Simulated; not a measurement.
`CN[SiH2][SiH3]` + `NBO` → `NBO[SiH3]` + `CN[SiH3]`  (cleavage of the Si–Si bond)

Computed with an electronic-structure code on PBE0-D4/def2-TZVP structures; ΔE is electronic, products minus reactants. CCSD(T)/CBS adds triple-zeta CCSD(T) − MP2 to the extrapolated MP2 energy (def2 sets, frozen cores). This one scheme is used for every species. Functionals use def2-TZVPP. Each species was taken in one conformer, which may not be the lowest.

```
          level  ΔE (kJ/mol)
         r2SCAN        -84.9
CCSD/def2-TZVPP        -96.3
  MP2/CBS(def2)        -99.9
 CCSD/CBS(def2)        -96.0
```

(1) What does CCSD(T)/CBS give? (Best estimate.)

(2) What do rigid-rotor, harmonic-oscillator terms from PBE0-D4/def2-TZVP frequencies (298.15 K, 1 bar) make of the CCSD(T)/CBS value? (An estimate is asked.)

Largest T1 diagnostic among the species: 0.012.

## Answers

(1) The program gave: -92.3 kJ/mol. The listed levels differ from it by 7.4, -4.0, -7.6, -3.7 kJ/mol.

(2) The calculation gave: ΔZPE = -3.9 kJ/mol, ΔH = -96.9 kJ/mol, ΔS = 0 J/(mol·K), ΔG = -97.0 kJ/mol.

From BLYP to BHLYP (50 % exact exchange), in def2-TZVPP and without D4, ΔE moves by −17.3 kJ/mol. The D4 term adds +3.3 kJ/mol with B3LYP and +2.1 kJ/mol with PBE0; it sums over pairs of atoms, weighted by their polarisabilities, and B3LYP, whose exchange is more repulsive, gets the larger term. Leaving LDA and LC-ωPBE aside and taking each functional with its dispersion term where it has one, the values, not all of them listed here, spread over 37.4 kJ/mol, from BHLYP-D4 to PBE-D4.

B3LYP here is the variant with VWN-RPA as its local correlation; programs differ in this.

CCSD(T)/CBS has its own doubt, a few kJ/mol and more with outer-core shells, so smaller differences from it don't rank the levels.

Wall times of runs on species here (7 to 13 atoms): LC-wPBE/def2-TZVPP single point, 1.6 s on 2 threads; PBE0-D4/def2-TZVPP single point (4 runs), 1.8 to 5.5 s each on 2 to 4 threads; PBE0-D4/def2-TZVP relaxation (4 runs), 15 to 36 s each on 2 to 4 threads; PBE0-D4/def2-TZVP vibrational analysis (4 runs), 62 s to 2.8 min each on 2 to 4 threads. The processor was AMD EPYC 7R13 (where recorded). Some hosts were shared with other jobs. The program was a development build.
